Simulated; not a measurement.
The numbers below are computed, except where a source is named.
All-electron atom: Mc I in [Rn] 5f14 6d10 7s2 7p3 (a chosen configuration; the ground configuration is not known).

Code: a radial shooting solver on a logarithmic mesh with Libxc functionals. Model: scalar-relativistic Kohn-Sham, SCAN, spin-polarised, spherical densities, finite nucleus; open shells are filled with parallel spins first (spin-orbit coupling, left out, can overturn this in heavy ions); meta-GGA in the generalised Kohn-Sham scheme; Fermi nuclear charge, rms radius 6.1 fm (estimated from 0.836 A^(1/3) + 0.57 fm).

Energy parts (hartree):
total: -50434.2227
kinetic: 68449.5140
electron-nucleus: -135920.6842
Hartree: 17756.1829
exchange-correlation: -719.2353

Orbitals (lengths in bohr, moments of r in powers of bohr; <r^-3> diverges for s and p1/2; r(max) is where P^2 peaks):
orbital  occ.  eigenvalue (hartree)  <r^-3>      <r^4>       <r>    r(max)
1s up       1             -7608.859       -  5.219e-08  0.009298  0.004875
1s down     1             -7608.858       -  5.219e-08  0.009298  0.004875
2s up       1             -1572.298       -  6.214e-06   0.03908   0.03244
2s down     1             -1572.297       -  6.214e-06   0.03908   0.03244
2p up       3             -1156.759  132500  8.051e-06   0.04012   0.03068
2p down     3             -1156.758  132500  8.051e-06   0.04012   0.03068
3s up       1             -425.1124       -  0.0002229    0.1024   0.09451
3s down     1             -425.1115       -  0.0002229    0.1024   0.09451
3p up       3             -314.5015   35340  0.0003484    0.1131    0.1041
3p down     3             -314.5006   35340  0.0003484    0.1131    0.1041
3d up       5             -251.0044    2962  0.0002852    0.1048   0.08667
3d down     5             -251.0036    2962  0.0002852    0.1048   0.08667
4s up       1             -123.6447       -   0.004144    0.2185    0.2100
4s down     1             -123.6439       -   0.004145    0.2185    0.2100
4p up       3             -87.87702   10390   0.006992    0.2476    0.2373
4p down     3             -87.87646   10390   0.006992    0.2476    0.2373
4d up       5             -63.64897   825.2   0.008562    0.2561    0.2404
4d down     5             -63.64822   825.2   0.008562    0.2561    0.2404
4f up       7             -41.72054   193.3   0.007665    0.2426    0.2025
4f down     7             -41.71964   193.3   0.007665    0.2426    0.2025
5s down     1             -33.10880       -    0.05901    0.4301    0.4174
5s up       1             -33.10842       -    0.05898    0.4301    0.4174
5p down     3             -21.18093    3010     0.1097    0.4999    0.4821
5p up       3             -21.17817    3011     0.1097    0.4999    0.4820
5d down     5             -12.23652   215.0     0.1843    0.5612    0.5283
5d up       5             -12.23409   215.0     0.1841    0.5612    0.5283
6s down     1              -6.44950       -     0.9729    0.8665    0.8194
6s up       1              -6.43855       -     0.9607    0.8646    0.8193
5f up       7              -4.12459   38.31     0.4002    0.6552    0.5756
5f down     7              -4.12335   38.32     0.4015    0.6552    0.5756
6p down     3              -3.16934   627.0      2.436     1.082    0.9966
6p up       3              -3.14691   631.6      2.425     1.080    0.9948
6d down     5              -0.80225   29.70      9.372     1.456     1.245
6d up       5              -0.79844   28.85      10.50     1.480     1.252
7s up       1              -0.69266       -      39.43     2.119     1.828
7s down     1              -0.64979       -      32.41     2.038     1.815
7p up       3              -0.19206   51.97      216.2     3.185     2.642

The highest occupied level is 7p up at -5.226 eV. Spin moment in Bohr magnetons: 3. The electron density at the nucleus is 5.382e+07 e/bohr^3 (large components only). The density falls to 0.001 e/bohr^3 at r = 4.86 bohr. Summed over all electrons, <r^2> = 93.67 bohr^2, which gives a Langevin (diamagnetic) susceptibility term of -74.2 x 10^-6 cm^3/mol. The spin density at the nucleus is -323.0 e/bohr^3 (1s -4.3, 2s 1.7, 3s 3.6, 4s 4.9, 5s 19.1, 6s 68.7, 7s -416.7).

Time and hardware: the calculation behind this took 0.79 s on one thread (processor not recorded).
